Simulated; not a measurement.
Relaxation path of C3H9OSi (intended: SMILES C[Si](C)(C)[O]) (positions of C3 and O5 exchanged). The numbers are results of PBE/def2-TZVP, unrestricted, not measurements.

```xyz
14

C     -0.4733     1.5763    -0.5102
Si     0.1304     0.1557     0.7022
C      0.3822     0.5987     2.1425
C     -1.2571    -1.1661     0.3975
O      1.6585    -0.5120    -0.2936
H     -0.5559     1.2152    -1.5273
H     -1.4331     1.9227    -0.1472
H      0.2493     2.3787    -0.4495
H      2.2030    -1.1804     0.3637
H      1.3539    -1.0457    -1.1873
H      2.3035     0.3164    -0.5647
H     -1.6786    -1.0965    -0.5999
H     -2.0386    -1.0036     1.1304
H     -0.8441    -2.1594     0.5432
```
Charge 0, spin multiplicity 2.

Energy above the end point at the optimiser's evaluations (trial steps that it rejected included):

(evaluation, kcal/mol): (1, 181.41); (2, 151.51); (4, 124.85); (5, 115.88); (6, 103.43); (7, 89.20); (9, 48.89); (10, 43.01); (11, 36.14); (12, 33.02); (14, 22.56); (15, 15.42); (16, 9.82); (18, 3.45); (19, 1.58); (20, 0.67); (21, 0.34); (23, 0.15); (24, 0.16); (25, 0.11); (27, 0.03); (28, 0.02); (29, 0.01); (30, 0.01); (32, 0.00); (33, 0.00); (34, 0.00); (35, 0.00); (37, 0.00); (38, 0.00)

Distances along the way (Å):

```json
[
 {"evaluation": "1", "C3–H11": "3.33", "Si2–O5": "1.94", "C3–H10": "3.84", "O5–H10": "1.08"},
 {"evaluation": "8", "C3–H11": "2.89", "Si2–O5": "2.72", "C3–H10": "3.74", "O5–H10": "0.98"},
 {"evaluation": "15", "C3–H11": "2.75", "Si2–O5": "2.72", "C3–H10": "3.96", "O5–H10": "0.97"},
 {"evaluation": "23", "C3–H11": "2.37", "Si2–O5": "2.86", "C3–H10": "3.66", "O5–H10": "0.97"},
 {"evaluation": "30", "C3–H11": "2.33", "Si2–O5": "3.07", "C3–H10": "3.68", "O5–H10": "0.97"},
 {"evaluation": "38", "C3–H11": "2.34", "Si2–O5": "3.09", "C3–H10": "3.68", "O5–H10": "0.97"}
]
```

Outcome: it ends as a complex of C3H7Si + H2O (closest contact C3···H11 2.3 Å); minimum of the loosely bound pieces (C1). Which piece holds the spin is not read from the run. Distances between the pieces and their soft modes are only loosely converged. Another start of this set ends 62.2 kcal/mol lower at this level (the intended structure, SMILES C[Si](C)(C)[O]; Cs). <S²> = 0.76.
